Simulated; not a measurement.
`C[SiH]([GaH2])[GeH2][GeH3]` + H₂ → `C[SiH2][GaH2]` + `[GeH3][GeH3]`  (hydrogenolysis of the Si–Ge bond)

Gas-phase electronic energies from the program, PBE0-D4/def2-TZVP geometries. CBS: MP2 limit from def2 TZ/QZ plus the TZ coupled-cluster correction, frozen cores. This one scheme is used for every species. Functionals use def2-TZVPP. For Ga, Ge outer-core shells are correlated without core-valence functions, which leaves a few kJ/mol of doubt a bond. Scalar relativity is left out up to krypton. One conformer a species, not always the lowest.

CCSD(T)/CBS gives +17.4 kJ/mol.

**Question.** Another level gave +3.4 kJ/mol. Which?
A. B97M-V/def2-TZVPP
B. PBE/def2-TZVPP
C. r2SCAN-D4/def2-TZVPP
D. BHLYP/def2-TZVPP

**Answer.** A. B97M-V 3.4, r2SCAN-D4 17.9, PBE 12.9, BHLYP -10.6 kJ/mol.

Largest T1 diagnostic among the species: 0.012.

At CCSD(T), def2-SVP lies −17.3 kJ/mol from the extrapolated value and def2-TZVPP −4.1 kJ/mol. Leaving LDA and LC-ωPBE aside and taking each functional with its dispersion term where it has one, the values, not all of them listed here, spread over 24.1 kJ/mol, from CAM-B3LYP-D4 to revPBE-D4. LDA lies +3.3 kJ/mol from PBE without D4.

CCSD(T)/CBS has its own doubt, a few kJ/mol and more with outer-core shells, so smaller differences from it don't rank the levels.

Wall-clock times of runs on species here: PBE0-D4/def2-TZVP vibrational analysis (4 runs), 0.15 s to 3 min each. They ran on 2 threads of AMD EPYC 7R13 or Arm Neoverse V1 (where recorded), plus one NVIDIA H100 GPU for one of the runs. Some shared hosts and GPUs; development build.
